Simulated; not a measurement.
Results of a calculation; reference values are marked as such.
All-electron atom: the germanium ion Ge9+ in [Ar] 3d5. Code: a radial shooting solver on a logarithmic mesh with Libxc functionals. Model: non-relativistic Kohn-Sham, PBE, spin-polarised, spherical densities, point nucleus; open shells are filled with parallel spins first.

Radial electron density D(r) = 4 pi r^2 rho(r):

```
   r/bohr * D(r) (the largest magnitude, 45.5, reaches the edge; | marks zero)
 0.005521 |      *
 0.006176 |        *
 0.006963 |          *
 0.007788 |            *
 0.008711 |              *
 0.009744 |                *
  0.01099 |                   *
  0.01229 |                       *
  0.01374 |                          *
  0.01537 |                             *
  0.01733 |                                 *
  0.01939 |                                    *
  0.02169 |                                        *
  0.02426 |                                          *
  0.02735 |                                            *
  0.03059 |                                              *
  0.03421 |                                              *
  0.03858 |                                              *
  0.04315 |                                            *
  0.04826 |                                          *
  0.05398 |                                        *
  0.06086 |                                      *
  0.06808 |                                     *
  0.07614 |                                      *
  0.08517 |                                       *
  0.09603 |                                           *
   0.1074 |                                              *
   0.1201 |                                                  *
   0.1355 |                                                     *
   0.1515 |                                                      *
   0.1695 |                                                    *
   0.1895 |                                                *
   0.2137 |                                         *
    0.239 |                                   *
   0.2674 |                             *
   0.2991 |                         *
   0.3372 |                        *
   0.3771 |                         *
   0.4218 |                           *
   0.4718 |                             *
    0.532 |                             *
    0.595 |                           *
   0.6656 |                      *
   0.7504 |                *
   0.8394 |           *
   0.9388 |      *
     1.05 |   *
    1.184 | *
    1.324 |*
    1.481 *
    1.657 *
    1.868 *
    2.089 *
```

D(r) has 3 maxima, at r = 0.0339, 0.149, 0.499 bohr, and minima at 0.0703, 0.332 bohr, inside which lie 2.08, 10.87 electrons.

Run time: the run behind this needed 0.21 s (wall time) on one thread (processor not recorded).
